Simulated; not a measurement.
Consider the formal exchange of groups at a C–B bond: `C#CB(C)C` + `C=COC` → `C#CCOC=C` + `CBC`.

Program: an electronic-structure code. Geometries: PBE0-D4/def2-TZVP. ΔE: electronic, gas phase. CBS: MP2 limit from def2 TZ/QZ plus the TZ coupled-cluster correction, frozen cores. Functionals use def2-TZVPP. B3LYP here is the variant with VWN-RPA as its local correlation; programs differ in this. HSE06 is defined as in plane-wave codes. Each species was taken in one conformer, which may not be the lowest.

Task: Is it downhill or uphill in electronic energy at CCSD(T)/CBS, and by how much? (Best estimate.)

Result: the program gave: Uphill: ΔE = +20.8 kcal/mol.

Task: What do these levels give: BLYP-D4, ωB97X-V, PBE, BLYP, PBE0, B3LYP, r2SCANh, r2SCAN0, HSE06, CAM-B3LYP, MP2/def2-SVP, SCS-MP2/def2-QZVPP? (An estimate is asked.)

Result: Computed: BLYP-D4 21.4, ωB97X-V 19.8, PBE 20.6, BLYP 20.9, PBE0 20.3, B3LYP 20.7, r2SCANh 21.3, r2SCAN0 21.0, HSE06 20.4, CAM-B3LYP 20.0, MP2/def2-SVP 20.3, SCS-MP2/def2-QZVPP 20.7 kcal/mol.

Task: What do rigid-rotor, harmonic-oscillator terms from PBE0-D4/def2-TZVP frequencies (298.15 K, 1 bar) make of the CCSD(T)/CBS value? (An estimate is asked.)

Result: Computed: ΔZPE = -1.3 kcal/mol, ΔH = +19.5 kcal/mol, ΔS = -3 J/(mol·K), ΔG = +19.7 kcal/mol.

Largest T1 diagnostic among the species: 0.013.

At CCSD(T), def2-SVP lies −1.0 kcal/mol from the extrapolated value and def2-TZVPP −0.1 kcal/mol. Leaving LDA and LC-ωPBE aside and taking each functional with its dispersion term where it has one, the values, not all of them listed here, spread over 2.0 kcal/mol, from ωB97X-V to B97M-V. LDA lies −0.9 kcal/mol from PBE without D4.

Wall-clock times of runs on species here (10 to 12 atoms): BLYP-D4/def2-TZVPP single point (4 runs), 2.1 to 3 s each; CCSD(T)/def2-SVP single point (4 runs), 2.5 to 8 s each; wB97X-V/def2-TZVPP single point (4 runs), 7.5 to 11 s each; PBE0-D4/def2-TZVP relaxation (4 runs), 21 to 31 s each; MP2/def2-QZVPP single point (4 runs), 23 to 32 s each; PBE0-D4/def2-TZVP vibrational analysis (4 runs), 88 s to 3.7 min each. They ran on 2 to 4 threads (processor not recorded). The program was a development build.
